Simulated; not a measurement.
C₆H₁₉N₃OTi⁻, that is Ti(OH)(NMe2)3 with one electron more. Charge -1, multiplicity 2. Geometry PBE-D4/def2-SVP, that of the neutral singlet; atoms count from 1.

```xyz
30

Ti   -0.683   -0.060    0.272
O    -2.391   -0.135    0.932
H    -2.966    0.545    1.318
N    -0.628   -0.369   -1.616
C    -1.612   -1.251   -2.209
C     0.296    0.204   -2.564
H    -2.213   -0.738   -3.000
H    -2.324   -1.617   -1.441
H    -1.142   -2.144   -2.691
H     0.996    0.894   -2.052
H     0.907   -0.577   -3.082
H    -0.226    0.780   -3.369
N     0.453   -1.334    1.120
C     0.219   -1.653    2.513
C     1.511   -2.103    0.508
H     0.002   -2.740    2.664
H    -0.654   -1.086    2.899
H     1.100   -1.406    3.156
H     1.613   -1.839   -0.562
H     2.498   -1.923    1.003
H     1.321   -3.204    0.572
N     0.164    1.622    0.560
C    -0.570    2.755    0.038
C     1.406    1.965    1.209
H    -0.852    3.486    0.836
H    -1.512    2.420   -0.451
H     0.013    3.321   -0.731
H     1.903    1.050    1.586
H     2.115    2.479    0.512
H     1.255    2.659    2.074
```

Single mean-field runs in def2-TZVP are fitted with def2-universal-jkfit. The highest occupied level of the charge -1 doublet lies above zero (up to 1.93 eV). By energy differences it is unbound by 0.55 eV (vertical, against the charge 0 singlet, at PBE0-D4/def2-TZVP) and held by the finite basis.

(1) Estimate the Mulliken populations of the heavy atoms from the PBE0/def2-TZVP orbitals of the program.

(2) Where does the spin sit?

(3) And the Mayer bond orders between heavy atoms (over 0.3)?

Results:

(1) 
| atom | charge (e) | spin (α − β) | d electrons |
| --- | --- | --- | --- |
| Ti1 | 1.00 | 0.97 | 2.53 |
| O2 | -0.79 | 0.00 | – |
| N4 | -0.47 | -0.02 | – |
| C5 | -0.25 | 0.00 | – |
| C6 | -0.26 | 0.00 | – |
| N13 | -0.49 | 0.02 | – |
| C14 | -0.24 | -0.01 | – |
| C15 | -0.26 | -0.01 | – |
| N22 | -0.44 | -0.01 | – |
| C23 | -0.22 | -0.02 | – |
| C24 | -0.27 | 0.01 | – |
Mulliken values depend strongly on the basis.

(2) Summed by element: Ti 0.97, O 0.00, H 0.06, N -0.01, C -0.02, of 1 unpaired in all. Largest on single atoms: Ti1 0.97, H27 0.02, N4 -0.02.

(3) Ti1–O2 0.83 (1.83 Å); Ti1–N4 0.85 (1.91 Å); Ti1–N13 0.73 (1.91 Å); Ti1–N22 0.84 (1.90 Å); N4–C5 1.01 (1.45 Å); N4–C6 1.00 (1.44 Å); N13–C14 1.02 (1.45 Å); N13–C15 1.03 (1.44 Å); N22–C23 1.01 (1.45 Å); N22–C24 1.02 (1.44 Å).
